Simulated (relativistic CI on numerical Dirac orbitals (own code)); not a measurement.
Electric-dipole transitions in Mt85+

These numbers are calculated, not measured: Dirac-Coulomb-Breit CI, orbitals from a KLI potential per configuration, a model potential for QED, unscaled Slater integrals (own radial code, finite nucleus).

CI space (outside the closed core [Ne]): 3s²3p⁶3d⁶, 3s²3p⁵3d⁷, 3s²3p⁴3d⁸, 3s3p⁶3d⁷, 3p⁶3d⁸, 3s3p⁵3d⁸, 3s²3p⁶3d⁵4s, 3s²3p⁶3d⁵4p, 3s²3p⁴3d⁷4s, 3s²3p⁶3d⁵4d, 3s²3p⁵3d⁶4s, 3s²3p⁶3d⁵4f, 3s²3p⁶3d⁴4s², 3s²3p⁶3d⁵5s, 3s²3p⁵3d⁵4s², 3s3p⁶3d⁶4s. Levels of other configurations are missing.

```
λ vac (Å)                Lower                 Upper   A (s⁻¹)  log gf  S velocity/length
   4.0992   3s²3p⁶3d⁶ ¹I6 [21]  3s²3p⁵3d⁷ ³G°5 [174]  1.20e+14    0.52               0.92
   4.0994   3s²3p⁶3d⁶ ³H5 [19]  3s²3p⁵3d⁷ ³F°4 [173]  8.19e+13    0.27               0.92
   4.1286   3s²3p⁶3d⁶ ³D3 [10]  3s²3p⁵3d⁷ ³D°2 [154]  8.26e+13    0.02               0.94
   4.1299    3s²3p⁶3d⁶ ³H6 [6]  3s²3p⁵3d⁷ ³G°5 [152]  1.16e+14    0.51               0.92
   4.1325    3s²3p⁶3d⁶ ³G5 [8]  3s²3p⁵3d⁷ ³G°5 [152]  5.28e+13    0.17               0.96
   4.1383    3s²3p⁶3d⁶ ⁵D4 [4]  3s²3p⁵3d⁷ ³F°4 [151]  5.81e+13    0.13               0.96
   4.1391   3s²3p⁶3d⁶ ¹G4 [12]  3s²3p⁵3d⁷ ³F°3 [156]  1.11e+14    0.30               0.93
   4.1401    3s²3p⁶3d⁶ ⁵D3 [5]  3s²3p⁵3d⁷ ³F°4 [151]  4.87e+13    0.05               0.99
   4.1532    3s²3p⁶3d⁶ ³G5 [8]  3s²3p⁵3d⁷ ³F°4 [151]  4.66e+13    0.04               0.93
   4.1696   3s²3p⁶3d⁶ ¹I6 [21]  3s²3p⁵3d⁷ ³I°6 [165]  6.69e+13    0.36               0.95
   4.3357  3s²3p⁵3d⁷ ⁵G°6 [29]    3s3p⁶3d⁷ ⁵F5 [160]  1.25e+14    0.59               0.96
   11.609    3s²3p⁶3d⁶ ³F4 [1]   3s²3p⁵3d⁷ ³D°3 [39]  1.13e+13    0.21               0.81
   11.621    3s²3p⁶3d⁶ ⁵D4 [4]   3s²3p⁵3d⁷ ³G°3 [66]  6.44e+12   -0.04               0.82
   11.636    3s²3p⁶3d⁶ ³H6 [6]   3s²3p⁵3d⁷ ³G°5 [69]  1.02e+13    0.36               0.79
   11.641    3s²3p⁶3d⁶ ³G5 [8]   3s²3p⁵3d⁷ ³F°4 [70]  9.93e+12    0.26               0.80
   11.819   3s²3p⁶3d⁶ ¹I6 [21]   3s²3p⁵3d⁷ ¹H°5 [95]  9.42e+12    0.34               0.78
   11.853    3s²3p⁶3d⁶ ³F4 [1]   3s²3p⁵3d⁷ ³F°4 [37]  9.27e+12    0.24               0.91
   12.059    3s²3p⁶3d⁶ ⁵D3 [5]   3s²3p⁵3d⁷ ³D°3 [57]  5.62e+12   -0.07               0.87
   12.105    3s²3p⁶3d⁶ ³H6 [6]   3s²3p⁵3d⁷ ³H°6 [60]  5.65e+12    0.21               0.85
   12.121    3s²3p⁶3d⁶ ⁵D4 [4]   3s²3p⁵3d⁷ ³F°4 [55]  3.68e+12   -0.14               0.88
```

Terms are leading LS components. Brackets give the number of a level in order of energy, since labels repeat. The list gives strong lines, with weight on those to low levels, among the lowest 200 of 2758 levels, so that lines to higher ones, which can be the strongest, are missing. Levels whose partners in the same complex of configurations lie outside the list can be far off, and so can their lines. Rates are taken at the computed energies, electric ones in the length gauge. A velocity-to-length ratio far from 1 marks an uncertain rate.

At this charge energies of transitions that change n are usually good to better than 1 %, and those within a shell (Δn = 0) to a few per cent.

LS names give the leading component of a level, which can be under half, so a name can repeat, a term be missing and a line seem to break the LS rules.

Cost: the run behind this took 1.3 s on one thread (processor not recorded).
